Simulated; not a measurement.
Results of a calculation; reference values are marked as such.
Species: Pd+. Configuration: [Kr] 4d9.

Code: a radial shooting solver on a logarithmic mesh with Libxc functionals. Model: Dirac Kohn-Sham, LDA (Slater exchange, Perdew-Wang correlation), spin-unpolarised, spherical densities, finite nucleus; open shells are shared between the two j in proportion to 2j + 1; Fermi nuclear charge, rms radius 4.5318 fm.

Energy parts (Ry):
part                        energy
total                 -10083.47686
kinetic                10528.89450
electron-nucleus      -24414.87478
Hartree                 4080.60921
exchange-correlation    -278.10579

Orbitals (lengths in bohr, moments of r in powers of bohr; r(max) is where P^2 peaks):
orbital  occ.  eigenvalue (Ry)   r(max)      <r^4>     <r^2>  small-component weight
1s1/2       2        -1773.696  0.02068  4.900e-06  0.001374                2.83e-02
2s1/2       2        -259.6831   0.1171  0.0008766   0.02255                5.90e-03
2p1/2       2        -241.0904  0.09052  0.0005722   0.01687                5.92e-03
2p3/2       4        -229.3929  0.09469  0.0006555   0.01820                5.69e-03
3s1/2       2        -47.47163   0.3424    0.04195    0.1652                1.64e-03
3p1/2       2        -40.12351   0.3287    0.04180    0.1608                1.59e-03
3p3/2       4        -38.08421   0.3385    0.04665    0.1701                1.53e-03
3d3/2       4        -25.01862   0.2803    0.04320    0.1513                1.41e-03
3d5/2       6        -24.61156   0.2831    0.04473    0.1541                1.40e-03
4s1/2       2         -7.10959   0.8501      1.554     1.013                4.13e-04
4p1/2       2         -4.83024   0.8911      2.258     1.190                3.56e-04
4p3/2       4         -4.49780   0.9165      2.567     1.267                3.38e-04
4d3/2     3.6         -1.11566    1.082      13.87     2.575                1.91e-04
4d5/2     5.4         -1.08009    1.094      14.85     2.658                1.86e-04
4f5/2       0         -0.06449    14.93     154100     318.5                1.00e-06
4f7/2       0         -0.06449    14.93     154100     318.5                1.00e-06
5s1/2       0         -0.83589    2.422      133.5     9.209                4.76e-05
5p1/2       0         -0.48275    2.994      364.3     14.89                2.91e-05
5p3/2       0         -0.46272    3.092      409.3     15.81                2.75e-05
5d3/2       0         -0.14297    6.179       8236     68.96                7.79e-06
5d5/2       0         -0.14199    6.242       8496     70.12                7.76e-06

The highest occupied level is 4d5/2 at -14.695 eV. The electron density at the nucleus is 1.322e+05 e/bohr^3. For comparison, the ionisation energy in NIST's Atomic Spectra Database is 19.4 eV (semi-empirical). In exact Kohn-Sham theory the highest level is minus the ionisation energy, but local and semilocal functionals leave it too shallow, through self-interaction and a potential that decays too fast; potentials with the right tail come closer. The density falls to 0.001 e/bohr^3 at r = 3.67 bohr.

Beside tabulated values, note that spin-unpolarised runs miss the spin-polarisation part of the exchange energy of open shells.

Timing: the run behind this needed 0.16 s of wall time on one thread (processor not recorded).
